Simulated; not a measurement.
Te+, 51 electrons, occupied as [Kr] 4d10 5s2 5p3.

Calculated with a radial shooting solver on a logarithmic mesh with Libxc functionals: scalar-relativistic Kohn-Sham, PBE, spin-polarised, spherical densities, finite nucleus; open shells are filled with parallel spins first (spin-orbit coupling, left out, can overturn this in heavy ions); Fermi nuclear charge, rms radius 4.7423 fm.

Energy parts (hartree):
part                        energy
total                  -6793.97850
kinetic                 7117.98138
electron-nucleus      -16418.20603
Hartree                 2681.57041
exchange-correlation    -175.32427

Orbitals (lengths in bohr, moments of r in powers of bohr):
1s up: occ. 1; eigenvalue (hartree) -1162.597; <r> 0.02781; <r^4> 2.872e-06; <1/r> 55.57
1s down: occ. 1; eigenvalue (hartree) -1162.593; <r> 0.02781; <r^4> 2.872e-06; <1/r> 55.57
2s up: occ. 1; eigenvalue (hartree) -178.5631; <r> 0.1199; <r^4> 0.0004927; <1/r> 12.72
2s down: occ. 1; eigenvalue (hartree) -178.5618; <r> 0.1199; <r^4> 0.0004926; <1/r> 12.72
2p up: occ. 3; eigenvalue (hartree) -160.3342; <r> 0.1048; <r^4> 0.0003555; <1/r> 12.18
2p down: occ. 3; eigenvalue (hartree) -160.3317; <r> 0.1048; <r^4> 0.0003555; <1/r> 12.18
3s up: occ. 1; eigenvalue (hartree) -35.79671; <r> 0.3221; <r^4> 0.02141; <1/r> 4.545
3s down: occ. 1; eigenvalue (hartree) -35.79397; <r> 0.3221; <r^4> 0.02141; <1/r> 4.545
3p up: occ. 3; eigenvalue (hartree) -29.87043; <r> 0.3202; <r^4> 0.02254; <1/r> 4.323
3p down: occ. 3; eigenvalue (hartree) -29.86729; <r> 0.3202; <r^4> 0.02254; <1/r> 4.323
3d up: occ. 5; eigenvalue (hartree) -20.90863; <r> 0.2968; <r^4> 0.01995; <1/r> 4.088
3d down: occ. 5; eigenvalue (hartree) -20.90567; <r> 0.2968; <r^4> 0.01994; <1/r> 4.088
4s up: occ. 1; eigenvalue (hartree) -6.36869; <r> 0.7647; <r^4> 0.6458; <1/r> 1.822
4s down: occ. 1; eigenvalue (hartree) -6.36196; <r> 0.7646; <r^4> 0.6441; <1/r> 1.821
4p up: occ. 3; eigenvalue (hartree) -4.53249; <r> 0.8213; <r^4> 0.9086; <1/r> 1.663
4p down: occ. 3; eigenvalue (hartree) -4.52538; <r> 0.8206; <r^4> 0.9015; <1/r> 1.664
4d up: occ. 5; eigenvalue (hartree) -1.86056; <r> 0.9737; <r^4> 2.192; <1/r> 1.366
4d down: occ. 5; eigenvalue (hartree) -1.84773; <r> 0.9670; <r^4> 2.094; <1/r> 1.373
5s up: occ. 1; eigenvalue (hartree) -0.89131; <r> 2.036; <r^4> 33.02; <1/r> 0.6350
5s down: occ. 1; eigenvalue (hartree) -0.81087; <r> 2.023; <r^4> 32.99; <1/r> 0.6437
5p up: occ. 3; eigenvalue (hartree) -0.53402; <r> 2.462; <r^4> 74.69; <1/r> 0.5185
5p down: occ. 0; eigenvalue (hartree) -0.44947; <r> 2.499; <r^4> 82.87; <1/r> 0.5149

The highest occupied level is 5p up at -14.531 eV. The density falls to 0.001 e/bohr^3 at r = 4.22 bohr. Spin moment in Bohr magnetons: 3. For comparison, the ionisation energy in NIST's Atomic Spectra Database is 18.6 eV (measured). In exact Kohn-Sham theory the highest level is minus the ionisation energy, but local and semilocal functionals leave it too shallow, through self-interaction and a potential that decays too fast; potentials with the right tail come closer. The spin density at the nucleus is -2.855 e/bohr^3 (1s -0.377, 2s 0.115, 3s 0.073, 4s 0.244, 5s -2.910). The electron density at the nucleus is 2.35e+05 e/bohr^3 (large components only). Summed over all electrons, <r^2> = 49.08 bohr^2, which gives a Langevin (diamagnetic) susceptibility term of -38.9 x 10^-6 cm^3/mol.

Timing: the run behind this took 0.2 s (wall time) on one thread of AMD EPYC 7R43. The host was shared with other jobs, which can slow a run.
